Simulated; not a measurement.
Born–Oppenheimer molecular dynamics of FHInS (4 atoms, charge -1, multiplicity 1). It starts at the highest image of a converged band. Of that band: Neighbouring images differ by up to 1.3 eV, so the band resolves the path poorly. A vibrational analysis at the climbing image gives one clearly imaginary mode, 1069i cm⁻¹: a first-order saddle point.

Method: RKS PBE0-D4/def2-SVP.

```
ensemble                      : NVE (velocity Verlet)
time step                     : 0.5 fs
steps asked                   : 200
starting velocities drawn for : 100 K
seed                          : 12366
```

Frames 0.5 fs apart, positions in Å, forces in eV/Å.

Velocities at 30.0 fs (Å/ps):

```
F -0.04 -3.79 4.13
In -2.15 1.73 -0.89
S 3.18 -3.84 1.58
H 145.06 -3.46 -26.30
```

```xyz
4
Properties=species:S:1:pos:R:3:forces:R:3 time_fs=30.0 energy_less_start_eV=-1.226 T=4883
F -1.907 -0.263 1.245 -0.17 -0.55 0.52
In -0.479 0.323 -0.060 -1.99 1.92 -0.74
S 1.583 -0.885 0.007 -0.13 -9.50 5.32
H 1.798 0.074 -0.567 2.29 8.13 -5.10
4
Properties=species:S:1:pos:R:3:forces:R:3 time_fs=30.5 energy_less_start_eV=-1.566 T=6141
F -1.907 -0.265 1.248 -0.14 -0.55 0.51
In -0.480 0.324 -0.061 -1.88 1.93 -0.78
S 1.584 -0.887 0.008 -0.08 -7.40 4.15
H 1.873 0.082 -0.586 2.10 6.02 -3.88
4
Properties=species:S:1:pos:R:3:forces:R:3 time_fs=31.0 energy_less_start_eV=-1.927 T=7496
F -1.907 -0.267 1.250 -0.11 -0.56 0.50
In -0.482 0.325 -0.061 -1.79 1.94 -0.82
S 1.586 -0.890 0.010 0.49 -4.75 2.57
H 1.953 0.104 -0.614 1.41 3.36 -2.26
4
Properties=species:S:1:pos:R:3:forces:R:3 time_fs=31.5 energy_less_start_eV=-2.144 T=8333
F -1.907 -0.269 1.252 -0.08 -0.56 0.49
In -0.483 0.326 -0.062 -1.72 1.96 -0.85
S 1.588 -0.894 0.011 1.30 -2.44 1.13
H 2.037 0.135 -0.648 0.51 1.04 -0.78
4
Properties=species:S:1:pos:R:3:forces:R:3 time_fs=32.0 energy_less_start_eV=-2.178 T=8480
F -1.907 -0.271 1.254 -0.06 -0.56 0.48
In -0.484 0.327 -0.062 -1.67 1.97 -0.87
S 1.589 -0.897 0.013 2.07 -0.79 0.06
H 2.122 0.168 -0.684 -0.34 -0.61 0.33
4
Properties=species:S:1:pos:R:3:forces:R:3 time_fs=32.5 energy_less_start_eV=-2.070 T=8078
F -1.907 -0.274 1.257 -0.03 -0.56 0.47
In -0.485 0.328 -0.063 -1.62 1.97 -0.89
S 1.591 -0.900 0.014 2.68 0.24 -0.64
H 2.206 0.199 -0.719 -1.03 -1.65 1.05
4
Properties=species:S:1:pos:R:3:forces:R:3 time_fs=33.0 energy_less_start_eV=-1.878 T=7352
F -1.907 -0.276 1.259 -0.01 -0.56 0.46
In -0.486 0.329 -0.063 -1.59 1.97 -0.90
S 1.593 -0.904 0.016 3.12 0.83 -1.05
H 2.287 0.227 -0.752 -1.53 -2.24 1.49
4
Properties=species:S:1:pos:R:3:forces:R:3 time_fs=33.5 energy_less_start_eV=-1.654 T=6494
F -1.907 -0.278 1.262 0.02 -0.55 0.45
In -0.488 0.330 -0.064 -1.56 1.96 -0.90
S 1.595 -0.907 0.017 3.42 1.12 -1.28
H 2.365 0.249 -0.780 -1.88 -2.53 1.73
4
Properties=species:S:1:pos:R:3:forces:R:3 time_fs=34.0 energy_less_start_eV=-1.431 T=5635
F -1.907 -0.281 1.264 0.05 -0.55 0.43
In -0.489 0.331 -0.064 -1.53 1.94 -0.90
S 1.598 -0.910 0.019 3.60 1.25 -1.39
H 2.439 0.265 -0.805 -2.12 -2.64 1.85
4
Properties=species:S:1:pos:R:3:forces:R:3 time_fs=34.5 energy_less_start_eV=-1.228 T=4853
F -1.907 -0.283 1.267 0.07 -0.54 0.41
In -0.490 0.332 -0.065 -1.50 1.92 -0.89
S 1.601 -0.914 0.020 3.70 1.26 -1.42
H 2.507 0.275 -0.826 -2.27 -2.65 1.90
4
Properties=species:S:1:pos:R:3:forces:R:3 time_fs=35.0 energy_less_start_eV=-1.056 T=4189
F -1.907 -0.286 1.269 0.10 -0.53 0.39
In -0.492 0.334 -0.066 -1.47 1.89 -0.87
S 1.604 -0.917 0.021 3.75 1.23 -1.40
H 2.570 0.278 -0.842 -2.37 -2.59 1.89
4
Properties=species:S:1:pos:R:3:forces:R:3 time_fs=35.5 energy_less_start_eV=-0.919 T=3659
F -1.907 -0.288 1.272 0.12 -0.51 0.36
In -0.493 0.335 -0.066 -1.44 1.85 -0.85
S 1.607 -0.920 0.022 3.77 1.19 -1.39
H 2.627 0.276 -0.853 -2.45 -2.53 1.88
```

Of the whole run (100 fs, mean temperature of the second half 4684 K): The conserved energy wandered by up to 5.0 meV per atom (net 0.3 meV per atom), which is poor conservation. The system heated up, since it started high on the potential surface and ran downhill. A run of 0.1 ps of so small a system gives no equilibrium averages. The orbitals stay closed-shell, which can raise the energy where a bond breaks towards radicals; this wasn't checked here. Limits of this set-up: an anion without diffuse functions, the dipole of an ion depends on the origin.

Run time: 7.3 min on 1 thread of Arm Neoverse V1, with other jobs on the host, peak memory 0.12 GiB.
